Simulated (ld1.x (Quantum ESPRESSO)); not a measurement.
## Building the TM potential for fermium (Fm) (PBE, scalar-relativistic).

```json
{
  "Element": "fermium",
  "Generator": "ld1.x (Quantum ESPRESSO) 7.5",
  "Type": "norm-conserving Troullier–Martins (Kleinman–Bylander form)",
  "Functional": "PBE",
  "Relativity": "scalar-relativistic",
  "Frozen core": "[Xe] 4f14 5d10",
  "Valence charge": "22",
  "Reference configuration": "5f12 6s2 6p6 6d0.5 7s1.5 7p0",
  "Partial waves": "6s (bound): rc 2.10 bohr; 6p (bound): rc 2.15 bohr; 6d (bound): rc 2.95 bohr; 5f (bound): rc 1.30 bohr",
  "Local potential": "all-electron potential smoothed inside 2.90 bohr (lloc = -2)",
  "Core correction": "none"
}
```

Occupied shells without a wave of their own: 7s. They enter only through the test configuration that unscreens the potential.

Poles of the logarithmic derivatives, all-electron (AE) and pseudo (PS). s: poles at -4.4, 1.4 (AE) and -4.4, 1.7 (PS) Ry. p: poles at -1.7, 3.1 (AE) and -1.7, 3.4 (PS) Ry. d: poles at 0.7 (AE) and 0.7 (PS) Ry. f: poles at -0.3, 3.4 (AE) and -0.3, 4.1 (PS) Ry. Test radius 3.20 bohr.

- Cutoffs needed: 160 Ry and 260 Ry (the cutoffs (Ry, on a coarse ladder) from which the occupation-weighted sum of valence levels, in a spherical-Bessel basis at the reference potential, stays within 10 and 1 mRy of its value at 400 Ry)
- Ghost test: no extra level below or beside the all-electron valence levels (s, p, d, f tested) (spherical-Bessel basis up to 400 Ry, 20 bohr box)
- Largest excitation error: +2007 meV (all-electron minus pseudo) for 5f10 6s2 6p6 6d0 7s0 7p0, out of 7 test configurations

Timing: the calculation behind this needed 9.4 s of wall time on one thread (processor not recorded).
